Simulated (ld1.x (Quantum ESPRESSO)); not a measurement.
# Logarithmic derivatives: Pa (Z = 91), PAW

- Element: protactinium
- Generator: ld1.x (Quantum ESPRESSO) 7.5
- Type: PAW
- Functional: PBE
- Relativity: scalar-relativistic
- Frozen core: [Xe] 4f14 5d10
- Valence charge: 13
- Reference configuration: 5f2 6s2 6p6 6d1 7s2 7p0
- Partial waves: 6s (bound): rcut 2.10, rcutus 2.25 bohr; 7s (bound): rcut 2.10, rcutus 2.25 bohr; 6p (bound): rcut 2.40, rcutus 3.25 bohr; 7p (bound, empty): rcut 2.40, rcutus 3.25 bohr; 6d (bound): rcut 2.70, rcutus 3.05 bohr; 6d channel at 2.65 Ry: rcut 2.70, rcutus 3.05 bohr; 5f (bound): rcut 1.80, rcutus 1.90 bohr; 5f channel at 0.9 Ry: rcut 1.80, rcutus 1.90 bohr
- Local potential: all-electron potential smoothed inside 2.30 bohr (lloc = -1)
- Core correction: Bessel-smoothed model core inside 0.85 bohr
- Augmentation charge: PSQ, inside the norm-conserving radii

The phase is arctan(r·u′/u) with u = r·R(r), unwrapped; energies in Ry, scanned from -5 to 5 Ry. A pole is an energy at which the radial function vanishes at the test radius. The pseudo phase is shifted by a multiple of π to meet the all-electron one at the reference energy, and phase errors are pseudo minus all-electron; the curves can meet again beyond the range given. Levels narrower than the energy grid can be missing from the lists of poles.

Task: For each channel, where are the poles, and over which energies does the pseudopotential scatter like the atom?

Result:

```json
{"channel": "s", "radius (bohr)": "3.56", "reference energy (Ry)": "-0.31", "poles, all-electron": "-3.34, 1.19", "poles, pseudo": "-3.34, 1.11, 2.99", "unbroken range about the reference energy with phases within 0.05 rad": "below 1.7", "phase error 1 Ry above the reference energy (rad)": "-0.006"}
{"channel": "p", "radius (bohr)": "3.56", "reference energy (Ry)": "-0.09", "poles, all-electron": "-1.56, 2.46", "poles, pseudo": "-2.71, -1.56, 1.99", "unbroken range about the reference energy with phases within 0.05 rad": "-1.7 to 0.4", "phase error 1 Ry above the reference energy (rad)": "-0.088"}
{"channel": "d", "radius (bohr)": "3.56", "reference energy (Ry)": "-0.17", "poles, all-electron": "0.39, 4.47", "poles, pseudo": "0.38, 4.33", "unbroken range about the reference energy with phases within 0.05 rad": "the whole range", "phase error 1 Ry above the reference energy (rad)": "-0.002"}
{"channel": "f", "radius (bohr)": "3.56", "reference energy (Ry)": "-0.17", "poles, all-electron": "-0.11, 2.75", "poles, pseudo": "-0.11, 2.75", "unbroken range about the reference energy with phases within 0.05 rad": "below 4.6", "phase error 1 Ry above the reference energy (rad)": "+0.000"}
```

The ghost test of this file was not conclusive. Its overlap operator is not positive definite in a basis up to 400 Ry (lowest eigenvalue p -0.19), so the file is unfit for use: the generalised eigenproblem breaks down once the basis is large enough, and its test numbers describe a broken file.

Phases in the p channel:

```tsv
E (Ry)	all-electron	pseudo
-5.00	1.437	4.582
-4.48	1.428	4.574
-3.96	1.417	4.566
-3.44	1.402	4.558
-2.92	1.380	4.582
-2.40	1.342	1.296
-1.88	1.167	1.138
-1.36	-1.712	-1.718
-0.84	-1.827	-1.832
-0.32	-1.963	-1.964
0.20	-2.365	-2.373
0.72	-3.859	-3.970
1.24	-4.453	-4.520
1.76	-4.613	-4.672
2.28	-4.691	-4.756
2.80	-4.746	-4.829
3.32	-4.798	-4.925
3.84	-4.862	-5.117
4.36	-4.980	-5.847
4.88	-5.384	-7.210
```

Cost: the run behind this took 3.1 s of wall time on one thread (processor not recorded).
